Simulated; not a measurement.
Geometry optimisation, RKS B3LYP-D4/def2-SVP.

Input file:

```yaml
crystal:
  periodic: [false, false, false]
  atoms:
    - { symbol: "N", position_ang: [-0.6198, 1.8177, -0.3339] }
    - { symbol: Al, position_ang: [-0.4565, -0.023, -0.1035] }
    - { symbol: C, position_ang: [0.8192, -1.3107, 0.4563] }
    - { symbol: O, position_ang: [0.2445, -1.6549, -0.71] }
    - { symbol: H, position_ang: [-1.1031, 1.9894, -1.3025] }
    - { symbol: H, position_ang: [-1.3685, 2.1949, 0.3605] }
    - { symbol: H, position_ang: [0.615, -1.9844, 1.3146] }
    - { symbol: H, position_ang: [1.9613, -1.0861, 0.2627] }
basis:
  gaussian: { orbitals: def2-SVP }
hamiltonian:
  xc: b3lyp
  dispersion: d4
relax:
  f_tol: 0.015
  max_steps: 40
```

Command:

```bash
$ dft run input.yaml --threads 1 --pin off --max-ram 2048MiB --backend cpu --events-out ev --progress --plain --runs-dir out
```

Question: Where does it end, and by what steps?

Answer: The forces met the threshold. After 9 steps the energy has fallen by 1.439 eV; Al2 moved furthest, 0.40 Å.

| step | energy less start (eV) | largest force component (eV/Å) | accepted |
| --- | --- | --- | --- |
| 0 | 0.0000 | 3.357 | yes |
| 1 | -0.8690 | 2.007 | yes |
| 2 | -1.2007 | 1.929 | yes |
| 3 | -1.3224 | 2.077 | yes |
| 4 | -1.4232 | 0.335 | yes |
| 5 | -1.4256 | 0.612 | yes |
| 6 | -1.4379 | 0.086 | yes |
| 7 | -1.4378 | 0.035 | no |
| 8 | -1.4386 | 0.018 | yes |
| 9 | -1.4386 | 0.007 | yes |

```xyz
8
Properties=species:S:1:pos:R:3
N -0.977 1.648 -0.395
Al -0.100 0.159 -0.075
C 0.900 -1.330 0.535
O 0.316 -1.327 -0.838
H -1.454 1.865 -1.266
H -1.080 2.415 0.263
H 0.486 -2.121 1.181
H 2.001 -1.367 0.538
```

The run took 25 s on 1 thread of Intel(R) Xeon(R) Platinum 8488C (Sapphire Rapids), on a shared host, peak memory 0.18 GiB.
